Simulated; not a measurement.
Reactions of C$_{2}$H$_{7}$B$_{2}$Cl, SMILES `BB(C)CCl`.

Calculated with an electronic-structure code (gas phase, PBE0-D4/def2-TZVP geometries, no zero-point term in ΔE). CCSD(T)/CBS is the MP2 limit (def2-TZVPP, def2-QZVPP) plus CCSD(T) − MP2 in def2-TZVPP, frozen cores. This one scheme is used for every species. DFT in def2-TZVPP. Elements past krypton have def2 core potentials. For Br, I outer-core shells are correlated without core-valence functions, which leaves a few kJ/mol of doubt a bond. Scalar relativity is left out up to krypton. One conformer a species, not always the lowest. Close contacts that the SMILES don't draw, and that count in the energies: Br···B 2.28 Å in `BC(C)Br`; I···B 2.66 Å in `BB(C)I`.

```tsv
reaction	CCSD(T)/CBS(def2) (kJ/mol)
`BB(C)CCl` + `CC(F)Br` → `BC(C)Br` + `CB(F)CCl`	-258
`BB(C)CCl` + CH₄ → `BB(C)CC` + HCl	?
`BB(C)CCl` + H₂S → `CB(S)CCl` + BH₃	-101
`BB(C)CCl` + H₂ → `BBC` + `CCl`	?
`BB(C)CCl` + NH₃ → `CB(N)CCl` + BH₃	-136
`BB(C)CCl` + `C=S` → `CB(C=S)CCl` + BH₃	?
`BB(C)CCl` + H₂ → `BB(C)C` + HCl	-82
`BB(C)CCl` → `BBCCCl`	45
`BB(C)CCl` + `CC[SiH2][SiH3]` → `BB(C)CC` + `[SiH3][SiH2]CCl`	12
`BB(C)CCl` + HI → `BB(C)I` + `CCl`	-88
```

Task: Fill in the missing values. (Best estimate.)

Result: the program gave: `BB(C)CCl` + CH₄ → `BB(C)CC` + HCl: -5.5 kJ/mol; `BB(C)CCl` + H₂ → `BBC` + `CCl`: -10.2 kJ/mol; `BB(C)CCl` + `C=S` → `CB(C=S)CCl` + BH₃: -29.0 kJ/mol.

Largest T1 diagnostic: 0.016, for `C=S`.

Wall times of runs on species here (2 to 15 atoms): PBE0-D4/def2-TZVPP single point (23 runs), 0.05 to 10 s each; CCSD(T)/def2-TZVPP single point (23 runs), 0.1 s to 16 min each. They ran on 2 to 4 threads of various AMD EPYC, Arm Neoverse and Intel Xeon processors (where recorded). Some hosts were shared, and the program was a development build.
